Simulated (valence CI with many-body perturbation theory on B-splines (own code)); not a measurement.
**E1 transitions of Bh²⁶⁺**

Method: valence CI with perturbative core correlation (CI+MBPT): three valence electrons over a frozen Dirac-Fock core [Xe] 4f14 5d10, a basis of 8 s, 8 p, 9 d, 9 f, 6 g, 3 h, 2 i functions for each j, with the one-electron correlation potential Σ1 (screened to all orders), the two-electron term Σ2, the three-electron term Σ3, Breit, model QED; selected single and double excitations, second order for the rest (own B-spline code, finite nucleus).

No measured spectrum was set against this ion. As an estimate, large intervals hold to a few tenths of a per cent, small ones and those within an open d or f shell to about a per cent. Core correlation moves these levels by up to 8100 cm⁻¹, and in measured spectra 5 to 20 % of such shifts remained as error; rates that hang on mixing are uncertain with them. The start configuration was taken from a lighter ion of the sequence.

Lines 51 to 100 of 227 in falling wavelength, among levels below 177600 cm⁻¹, chosen from the strongest by gf and those to the six lowest levels. Wavelengths and rates use the calculated energies. Electric multipoles are in the length gauge, E1 and E2 with the static RPA response of the core. Weak lines are less certain than strong ones. Lines between different terms over intervals too small for the method are left out, as are lines whose strength nearly cancels. Where a level lies close to another of its J and parity, the split of strength between their lines is uncertain. The highest levels of a list are the least certain.

Levels are named by their leading jj configuration (3d3/2^4 stands for four electrons in 3d with j = 3/2), which in mixed levels can hold well under half, so a name can repeat and another be missing. Letters in brackets count levels of one name in rising energy.

```csv
λ vac (nm),Upper,Lower,A (s⁻¹),S (a.u.) with core polarisation,S without
291.3,(5f5/2 5f7/2^2) J=7/2 [a],(5f5/2 5f7/2 6s) J=5/2 [b],1.06e+03,1.03e-04,1.54e-04
288.6,(5f5/2 5f7/2 6s) J=7/2 [a],(5f5/2 6s^2) J=5/2,8.10e+02,7.69e-05,1.15e-04
286.4,(5f5/2 5f7/2 6s) J=3/2 [a],(5f5/2^3) J=5/2,1.17e+03,5.42e-05,8.03e-05
281.2,(5f5/2 5f7/2^2) J=5/2 [a],(5f5/2 5f7/2 6s) J=3/2 [b],2.00e+03,1.32e-04,1.90e-04
280.6,(5f5/2^2 5f7/2) J=11/2 [b],(5f5/2 5f7/2 6s) J=9/2 [a],5.84e+03,7.65e-04,1.13e-03
278.6,(5f5/2 5f7/2 6s) J=5/2 [a],(5f5/2^3) J=3/2,3.36e+03,2.15e-04,3.24e-04
270.6,(5f7/2^3) J=3/2,(5f7/2^2 6s) J=3/2,2.44e+04,9.55e-04,1.41e-03
269.4,(5f5/2 5f7/2 6s) J=11/2 [b],(5f5/2^2 5f7/2) J=11/2 [a],4.69e+02,5.42e-05,8.24e-05
268.5,(5f7/2^2 6s) J=9/2,(5f5/2^2 5f7/2) J=7/2 [b],5.56e+03,5.31e-04,7.92e-04
266.6,(5f5/2^2 5f7/2) J=11/2 [a],(5f5/2^2 6s) J=9/2,8.68e+01,9.75e-06,1.34e-05
259.2,(5f5/2 5f7/2^2) J=9/2 [c],(5f7/2^2 6s) J=7/2,2.76e+04,2.37e-03,3.54e-03
257.5,(5f5/2^2 5f7/2) J=11/2 [b],(5f5/2 5f7/2 6s) J=11/2 [a],3.07e+03,3.10e-04,4.64e-04
257.2,(5f7/2^2 6s) J=9/2,(5f5/2^2 5f7/2) J=7/2 [a],1.80e+03,1.51e-04,2.29e-04
257.0,(5f5/2 5f7/2^2) J=3/2 [b],(5f5/2 5f7/2 6s) J=1/2,6.67e+03,2.24e-04,3.34e-04
252.7,(5f5/2^2 5f7/2) J=9/2 [b],(5f5/2 5f7/2 6s) J=7/2 [a],1.03e+03,8.23e-05,1.17e-04
241.7,(5f5/2 5f7/2^2) J=1/2,(5f5/2 5f7/2 6s) J=3/2 [b],1.11e+04,1.54e-04,2.26e-04
241.0,(5f5/2^2 5f7/2) J=9/2 [b],(5f5/2 5f7/2 6s) J=9/2 [a],1.38e+03,9.51e-05,1.38e-04
233.9,(5f7/2^2 6s) J=13/2,(5f5/2^2 5f7/2) J=13/2,4.60e+03,4.07e-04,6.02e-04
233.3,(5f7/2^2 6s) J=5/2,(5f5/2^2 5f7/2) J=5/2 [b],1.21e+03,4.55e-05,6.63e-05
229.9,(5f5/2 5f7/2 6s) J=5/2 [a],(5f5/2 6s^2) J=5/2,5.39e+03,1.94e-04,2.85e-04
223.8,(5f5/2^2 5f7/2) J=9/2 [b],(5f5/2 5f7/2 6s) J=11/2 [a],6.88e+03,3.80e-04,5.65e-04
223.0,(5f5/2 5f7/2^2) J=9/2 [b],(5f5/2 5f7/2 6s) J=11/2 [b],1.49e+03,8.17e-05,1.19e-04
222.4,(5f5/2^3) J=5/2,(5f5/2^2 6s) J=7/2,5.86e+02,1.91e-05,2.62e-05
222.1,(5f5/2 5f7/2^2) J=9/2 [a],(5f5/2 5f7/2 6s) J=7/2 [b],8.99e+02,4.86e-05,7.38e-05
221.3,(5f5/2 5f7/2 6s) J=3/2 [b],(5f5/2^3) J=5/2,3.12e+03,6.67e-05,9.81e-05
221.0,(5f5/2 5f7/2 6s) J=11/2 [a],(5f5/2^3) J=9/2,2.02e+02,1.29e-05,1.91e-05
218.3,(5f5/2 5f7/2^2) J=5/2 [a],(5f5/2 5f7/2 6s) J=5/2 [b],1.45e+03,4.48e-05,6.46e-05
215.8,(5f5/2^2 5f7/2) J=5/2 [a],(5f5/2^2 6s) J=5/2,8.58e+03,2.55e-04,3.73e-04
214.8,(5f5/2 5f7/2 6s) J=7/2 [b],(5f5/2 6s^2) J=5/2,4.90e+03,1.92e-04,2.85e-04
214.5,(5f5/2^2 5f7/2) J=3/2 [a],(5f5/2^2 6s) J=5/2,2.58e+03,5.03e-05,7.35e-05
209.9,(5f5/2^2 5f7/2) J=7/2 [a],(5f5/2^2 6s) J=5/2,3.70e+03,1.35e-04,2.04e-04
209.2,(5f5/2 5f7/2^2) J=7/2 [a],(5f5/2 5f7/2 6s) J=7/2 [b],1.58e+03,5.72e-05,8.83e-05
209.2,(5f7/2^2 6s) J=9/2,(5f5/2^2 5f7/2) J=9/2 [a],3.16e+03,1.43e-04,2.13e-04
206.4,(5f5/2 5f7/2 6s) J=9/2 [a],(5f5/2^3) J=9/2,6.92e+01,3.00e-06,4.82e-06
204.7,(5f5/2 5f7/2^2) J=11/2 [b],(5f5/2 5f7/2 6s) J=11/2 [b],4.66e+03,2.37e-04,3.45e-04
204.1,(5f5/2 5f7/2^2) J=9/2 [c],(5f7/2^2 6s) J=9/2,1.59e+04,6.67e-04,1.00e-03
203.0,(5f5/2^2 5f7/2) J=7/2 [b],(5f5/2^2 6s) J=5/2,8.35e+02,2.76e-05,4.15e-05
202.8,(5f7/2^2 6s) J=7/2,(5f5/2^2 5f7/2) J=7/2 [a],6.29e+03,2.07e-04,3.01e-04
202.8,(5f7/2^3) J=15/2,(5f7/2^2 6s) J=13/2,3.88e+03,2.56e-04,3.74e-04
202.5,(5f5/2 5f7/2^2) J=9/2 [a],(5f5/2 5f7/2 6s) J=9/2 [b],1.34e+03,5.48e-05,8.64e-05
201.3,(5f5/2 5f7/2^2) J=7/2 [b],(5f7/2^2 6s) J=9/2,1.86e+04,6.00e-04,8.89e-04
198.5,(5f5/2 5f7/2 6s) J=7/2 [a],(5f5/2^3) J=9/2,3.19e+03,9.85e-05,1.46e-04
196.7,(5f5/2 5f7/2^2) J=7/2 [a],(5f5/2 5f7/2 6s) J=5/2 [a],8.19e+03,2.46e-04,3.66e-04
195.4,(5f5/2^2 5f7/2) J=9/2 [a],(5f5/2^2 6s) J=9/2,9.21e+02,3.39e-05,5.21e-05
193.3,(5f7/2^2 6s) J=11/2,(5f5/2^2 5f7/2) J=13/2,1.67e+04,7.16e-04,1.06e-03
191.8,(5f7/2^2 6s) J=3/2,(5f5/2^2 5f7/2) J=5/2 [b],3.08e+04,4.29e-04,6.39e-04
190.3,(5f7/2^3) J=9/2,(5f7/2^2 6s) J=11/2,1.10e+03,3.74e-05,6.04e-05
190.0,(5f5/2 5f7/2^2) J=13/2 [b],(5f5/2 5f7/2 6s) J=11/2 [b],2.56e+04,1.21e-03,1.79e-03
189.3,(5f5/2^2 5f7/2) J=5/2 [a],(5f5/2^2 6s) J=3/2,1.02e+03,2.04e-05,3.10e-05
188.3,(5f5/2^2 5f7/2) J=3/2 [a],(5f5/2^2 6s) J=3/2,5.75e+02,7.57e-06,1.00e-05
```

Time and hardware: the calculation behind this took 3.4 min of wall time on one thread of Intel Xeon Platinum 8375C (Ice Lake). The host was shared with other jobs, which can slow a run.
